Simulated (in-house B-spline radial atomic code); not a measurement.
Inner levels of californium as electrons are removed. A shift is the extra binding of the orbital against the neutral atom ([Rn] 5f10 7s2). The density at the nucleus is averaged over the nuclear charge. Computed with an all-electron radial atomic-structure program (B-spline basis): Dirac-Hartree-Fock, average of the configuration, finite nuclei.

```json
{"ion": "Cf68+", "configuration": "[Ar] 3d10 4s2", "shift of 2s1/2 (eV)": "4454.26", "shift of 1s1/2 (eV)": "4554.48", "shift of 2p3/2 (eV)": "4446.7", "radius of 2s1/2 (bohr)": "0.05102", "radius of 1s1/2 (bohr)": "0.012398", "radius of 2p3/2 (bohr)": "0.05193", "Σ<r²> (bohr²)": "0.52061", "change of density at nucleus (bohr⁻³)": "4891.06"}
{"ion": "Cf69+", "configuration": "[Ar] 3d10 4s1", "shift of 2s1/2 (eV)": "4579.32", "shift of 1s1/2 (eV)": "4694.94", "shift of 2p3/2 (eV)": "4573.47", "radius of 2s1/2 (bohr)": "0.051016", "radius of 1s1/2 (bohr)": "0.012398", "radius of 2p3/2 (bohr)": "0.051916", "Σ<r²> (bohr²)": "0.44322", "change of density at nucleus (bohr⁻³)": "-48625.1"}
{"ion": "Cf70+", "configuration": "[Ar] 3d10", "shift of 2s1/2 (eV)": "?", "shift of 1s1/2 (eV)": "?", "shift of 2p3/2 (eV)": "?", "radius of 2s1/2 (bohr)": "?", "radius of 1s1/2 (bohr)": "?", "radius of 2p3/2 (bohr)": "?", "Σ<r²> (bohr²)": "?", "change of density at nucleus (bohr⁻³)": "?"}
{"ion": "Cf71+", "configuration": "[Ar] 3d9", "shift of 2s1/2 (eV)": "4936.2", "shift of 1s1/2 (eV)": "5075.64", "shift of 2p3/2 (eV)": "4930.53", "radius of 2s1/2 (bohr)": "0.050986", "radius of 1s1/2 (bohr)": "0.012397", "radius of 2p3/2 (bohr)": "0.051859", "Σ<r²> (bohr²)": "0.34593", "change of density at nucleus (bohr⁻³)": "-99192.9"}
{"ion": "Cf72+", "configuration": "[Ar] 3d8", "shift of 2s1/2 (eV)": "5169.37", "shift of 1s1/2 (eV)": "5317.28", "shift of 2p3/2 (eV)": "5162.12", "radius of 2s1/2 (bohr)": "0.05096", "radius of 1s1/2 (bohr)": "0.012397", "radius of 2p3/2 (bohr)": "0.051815", "Σ<r²> (bohr²)": "0.32548", "change of density at nucleus (bohr⁻³)": "-95266.2"}
{"ion": "Cf73+", "configuration": "[Ar] 3d7", "shift of 2s1/2 (eV)": "5404.71", "shift of 1s1/2 (eV)": "5561.44", "shift of 2p3/2 (eV)": "5395.86", "radius of 2s1/2 (bohr)": "0.050934", "radius of 1s1/2 (bohr)": "0.012398", "radius of 2p3/2 (bohr)": "0.051771", "Σ<r²> (bohr²)": "0.30548", "change of density at nucleus (bohr⁻³)": "-91279.8"}
{"ion": "Cf74+", "configuration": "[Ar] 3d6", "shift of 2s1/2 (eV)": "5642.22", "shift of 1s1/2 (eV)": "5808.1", "shift of 2p3/2 (eV)": "5631.74", "radius of 2s1/2 (bohr)": "0.050907", "radius of 1s1/2 (bohr)": "0.012398", "radius of 2p3/2 (bohr)": "0.051726", "Σ<r²> (bohr²)": "0.28591", "change of density at nucleus (bohr⁻³)": "-87233.6"}
{"ion": "Cf75+", "configuration": "[Ar] 3d5", "shift of 2s1/2 (eV)": "5881.91", "shift of 1s1/2 (eV)": "6057.28", "shift of 2p3/2 (eV)": "5869.77", "radius of 2s1/2 (bohr)": "0.05088", "radius of 1s1/2 (bohr)": "0.012398", "radius of 2p3/2 (bohr)": "0.05168", "Σ<r²> (bohr²)": "0.26677", "change of density at nucleus (bohr⁻³)": "-83127.5"}
{"ion": "Cf76+", "configuration": "[Ar] 3d4", "shift of 2s1/2 (eV)": "6123.75", "shift of 1s1/2 (eV)": "6308.98", "shift of 2p3/2 (eV)": "6109.94", "radius of 2s1/2 (bohr)": "0.050852", "radius of 1s1/2 (bohr)": "0.012398", "radius of 2p3/2 (bohr)": "0.051634", "Σ<r²> (bohr²)": "0.24804", "change of density at nucleus (bohr⁻³)": "-78961.1"}
{"ion": "Cf77+", "configuration": "[Ar] 3d3", "shift of 2s1/2 (eV)": "6367.76", "shift of 1s1/2 (eV)": "6563.19", "shift of 2p3/2 (eV)": "6352.25", "radius of 2s1/2 (bohr)": "0.050823", "radius of 1s1/2 (bohr)": "0.012398", "radius of 2p3/2 (bohr)": "0.051586", "Σ<r²> (bohr²)": "0.22972", "change of density at nucleus (bohr⁻³)": "-74734.7"}
{"ion": "Cf78+", "configuration": "[Ar] 3d2", "shift of 2s1/2 (eV)": "6613.92", "shift of 1s1/2 (eV)": "6819.93", "shift of 2p3/2 (eV)": "6596.69", "radius of 2s1/2 (bohr)": "0.050794", "radius of 1s1/2 (bohr)": "0.012398", "radius of 2p3/2 (bohr)": "0.051538", "Σ<r²> (bohr²)": "0.21178", "change of density at nucleus (bohr⁻³)": "-70447.6"}
{"ion": "Cf79+", "configuration": "[Ar] 3d1", "shift of 2s1/2 (eV)": "6862.24", "shift of 1s1/2 (eV)": "7079.19", "shift of 2p3/2 (eV)": "6843.26", "radius of 2s1/2 (bohr)": "0.050764", "radius of 1s1/2 (bohr)": "0.012398", "radius of 2p3/2 (bohr)": "0.051489", "Σ<r²> (bohr²)": "0.19423", "change of density at nucleus (bohr⁻³)": "-66099.9"}
{"ion": "Cf80+", "configuration": "[Ne] 3s2 3p6", "shift of 2s1/2 (eV)": "7112.71", "shift of 1s1/2 (eV)": "7340.97", "shift of 2p3/2 (eV)": "7091.97", "radius of 2s1/2 (bohr)": "0.050733", "radius of 1s1/2 (bohr)": "0.012398", "radius of 2p3/2 (bohr)": "0.051439", "Σ<r²> (bohr²)": "0.17705", "change of density at nucleus (bohr⁻³)": "-61691.3"}
{"ion": "Cf81+", "configuration": "[Ne] 3s2 3p5", "shift of 2s1/2 (eV)": "?", "shift of 1s1/2 (eV)": "?", "shift of 2p3/2 (eV)": "?", "radius of 2s1/2 (bohr)": "?", "radius of 1s1/2 (bohr)": "?", "radius of 2p3/2 (bohr)": "?", "Σ<r²> (bohr²)": "?", "change of density at nucleus (bohr⁻³)": "?"}
{"ion": "Cf82+", "configuration": "[Ne] 3s2 3p4", "shift of 2s1/2 (eV)": "7596.61", "shift of 1s1/2 (eV)": "7917.8", "shift of 2p3/2 (eV)": "7570.03", "radius of 2s1/2 (bohr)": "0.050654", "radius of 1s1/2 (bohr)": "0.012395", "radius of 2p3/2 (bohr)": "0.051378", "Σ<r²> (bohr²)": "0.13661", "change of density at nucleus (bohr⁻³)": "-67298.1"}
{"ion": "Cf83+", "configuration": "[Ne] 3s2 3p3", "shift of 2s1/2 (eV)": "7840.93", "shift of 1s1/2 (eV)": "8209.59", "shift of 2p3/2 (eV)": "7811.4", "radius of 2s1/2 (bohr)": "0.050614", "radius of 1s1/2 (bohr)": "0.012393", "radius of 2p3/2 (bohr)": "0.051325", "Σ<r²> (bohr²)": "0.11684", "change of density at nucleus (bohr⁻³)": "-70220.3"}
{"ion": "Cf84+", "configuration": "[Ne] 3s2 3p2", "shift of 2s1/2 (eV)": "8086.82", "shift of 1s1/2 (eV)": "8503.64", "shift of 2p3/2 (eV)": "8054.31", "radius of 2s1/2 (bohr)": "0.050574", "radius of 1s1/2 (bohr)": "0.012392", "radius of 2p3/2 (bohr)": "0.051272", "Σ<r²> (bohr²)": "0.09735", "change of density at nucleus (bohr⁻³)": "-73223.5"}
{"ion": "Cf85+", "configuration": "[Ne] 3s2 3p1", "shift of 2s1/2 (eV)": "?", "shift of 1s1/2 (eV)": "?", "shift of 2p3/2 (eV)": "?", "radius of 2s1/2 (bohr)": "?", "radius of 1s1/2 (bohr)": "?", "radius of 2p3/2 (bohr)": "?", "Σ<r²> (bohr²)": "?", "change of density at nucleus (bohr⁻³)": "?"}
{"ion": "Cf86+", "configuration": "[Ne] 3s2", "shift of 2s1/2 (eV)": "8583.32", "shift of 1s1/2 (eV)": "9098.53", "shift of 2p3/2 (eV)": "8544.8", "radius of 2s1/2 (bohr)": "0.050491", "radius of 1s1/2 (bohr)": "0.012388", "radius of 2p3/2 (bohr)": "0.051163", "Σ<r²> (bohr²)": "0.059232", "change of density at nucleus (bohr⁻³)": "-79480.3"}
{"ion": "Cf87+", "configuration": "[Ne] 3s1", "shift of 2s1/2 (eV)": "8824.43", "shift of 1s1/2 (eV)": "9395.77", "shift of 2p3/2 (eV)": "8792.91", "radius of 2s1/2 (bohr)": "0.05049", "radius of 1s1/2 (bohr)": "0.012387", "radius of 2p3/2 (bohr)": "0.051108", "Σ<r²> (bohr²)": "0.041227", "change of density at nucleus (bohr⁻³)": "-254042"}
{"ion": "Cf88+", "configuration": "[He] 2s2 2p6", "shift of 2s1/2 (eV)": "9066.82", "shift of 1s1/2 (eV)": "9694.99", "shift of 2p3/2 (eV)": "9042.36", "radius of 2s1/2 (bohr)": "0.050461", "radius of 1s1/2 (bohr)": "0.012386", "radius of 2p3/2 (bohr)": "0.051053", "Σ<r²> (bohr²)": "0.023442", "change of density at nucleus (bohr⁻³)": "-431189"}
{"ion": "Cf89+", "configuration": "[He] 2s2 2p5", "shift of 2s1/2 (eV)": "9518.04", "shift of 1s1/2 (eV)": "10392.2", "shift of 2p3/2 (eV)": "9525.49", "radius of 2s1/2 (bohr)": "0.050288", "radius of 1s1/2 (bohr)": "0.01238", "radius of 2p3/2 (bohr)": "0.050784", "Σ<r²> (bohr²)": "0.020443", "change of density at nucleus (bohr⁻³)": "-444529"}
```

**Question.** Fill in the row of Cf70+.

**Answer.** shift of 2s1/2 (eV): 4705.21; shift of 1s1/2 (eV): 4836.5; shift of 2p3/2 (eV): 4701.1; radius of 2s1/2 (bohr): 0.051011; radius of 1s1/2 (bohr): 0.012397; radius of 2p3/2 (bohr): 0.051901; Σ<r²> (bohr²): 0.36684; change of density at nucleus (bohr⁻³): -103060.

**Question.** Fill in the row of Cf81+.

**Answer.** shift of 2s1/2 (eV): 7353.87; shift of 1s1/2 (eV): 7628.26; shift of 2p3/2 (eV): 7330.21; radius of 2s1/2 (bohr): 0.050694; radius of 1s1/2 (bohr): 0.012396; radius of 2p3/2 (bohr): 0.051431; Σ<r²> (bohr²): 0.15668; change of density at nucleus (bohr⁻³): -64455.7.

**Question.** Fill in the row of Cf85+.

**Answer.** shift of 2s1/2 (eV): 8334.28; shift of 1s1/2 (eV): 8799.96; shift of 2p3/2 (eV): 8298.78; radius of 2s1/2 (bohr): 0.050532; radius of 1s1/2 (bohr): 0.01239; radius of 2p3/2 (bohr): 0.051218; Σ<r²> (bohr²): 0.07815; change of density at nucleus (bohr⁻³): -76309.7.

Time and hardware: 23 timed runs behind this took 0.24 to 2.6 s of wall time each (median 0.45 s), on one thread (processor not recorded).
